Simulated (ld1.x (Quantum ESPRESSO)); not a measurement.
Scattering properties, ultrasoft potential for Zn

```
Element                 : Zn (Z = 30)
Generator               : ld1.x (Quantum ESPRESSO) 7.5
Type                    : ultrasoft
Functional              : LDA (PZ)
Relativity              : scalar-relativistic
Frozen core             : [Ne]
Valence charge          : 20
Reference configuration : 3s2 3p6 3d10 4s1 4p1
Partial waves           : 3s (bound): rcut 0.95, rcutus 1.10 bohr; 4s (bound): rcut 0.95, rcutus 1.10 bohr; 3p (bound): rcut 1.05, rcutus 1.45 bohr; 4p (bound): rcut 1.05, rcutus 1.45 bohr; 3d (bound): rcut 1.45, rcutus 1.65 bohr; 3d channel at 1.7 Ry: rcut 1.45, rcutus 1.65 bohr
Local potential         : all-electron potential smoothed inside 1.40 bohr (lloc = -1)
Core correction         : none
Augmentation charge     : PSQ, inside the norm-conserving radii
```

The phase is arctan(r·u′/u) with u = r·R(r), unwrapped; energies in Ry, scanned from -12 to 5 Ry. A pole is an energy at which the radial function vanishes at the test radius. The pseudo phase is shifted by a multiple of π to meet the all-electron one at the reference energy, and phase errors are pseudo minus all-electron; the curves can meet again beyond the range given. Levels narrower than the energy grid can be missing from the lists of poles.

Task: For each channel, where are the poles, and over which energies does the pseudopotential scatter like the atom?

Result:

| channel | radius (bohr) | reference energy (Ry) | poles, all-electron | poles, pseudo | unbroken range about the reference energy with phases within 0.05 rad | phase error 1 Ry above the reference energy (rad) |
| --- | --- | --- | --- | --- | --- | --- |
| s | 1.81 | -0.56 | -9.57 | -9.57 | the whole range | -0.000 |
| p | 1.81 | -0.17 | -6.18 | -6.18 | the whole range | -0.002 |
| d | 1.81 | -0.93 | -0.55 | -0.55 | below 3.4 | +0.002 |

Phases in the s channel:

| E (Ry) | all-electron | pseudo |
| --- | --- | --- |
| -12.00 | 1.393 | 1.393 |
| -11.52 | 1.387 | 1.387 |
| -11.04 | 1.379 | 1.379 |
| -10.56 | 1.367 | 1.367 |
| -10.08 | 1.339 | 1.339 |
| -9.60 | -1.477 | -1.477 |
| -9.12 | -1.738 | -1.738 |
| -8.64 | -1.760 | -1.760 |
| -8.16 | -1.773 | -1.773 |
| -7.68 | -1.784 | -1.784 |
| -7.20 | -1.795 | -1.795 |
| -6.72 | -1.806 | -1.806 |
| -6.24 | -1.819 | -1.819 |
| -5.76 | -1.833 | -1.833 |
| -5.28 | -1.849 | -1.849 |
| -4.80 | -1.868 | -1.868 |
| -4.32 | -1.890 | -1.890 |
| -3.84 | -1.917 | -1.918 |
| -3.36 | -1.952 | -1.952 |
| -2.88 | -1.996 | -1.996 |
| -2.40 | -2.056 | -2.056 |
| -1.92 | -2.140 | -2.140 |
| -1.44 | -2.266 | -2.266 |
| -0.96 | -2.470 | -2.470 |
| -0.48 | -2.811 | -2.810 |
| 0.00 | -3.307 | -3.307 |
| 0.48 | -3.789 | -3.789 |
| 0.96 | -4.109 | -4.109 |
| 1.44 | -4.301 | -4.301 |
| 1.92 | -4.421 | -4.422 |
| 2.40 | -4.503 | -4.504 |
| 2.88 | -4.562 | -4.563 |
| 3.36 | -4.607 | -4.608 |
| 3.84 | -4.643 | -4.644 |
| 4.32 | -4.673 | -4.674 |
| 4.80 | -4.699 | -4.700 |

Time and hardware: the calculation behind this needed 1.5 s (wall time) on one thread (processor not recorded).
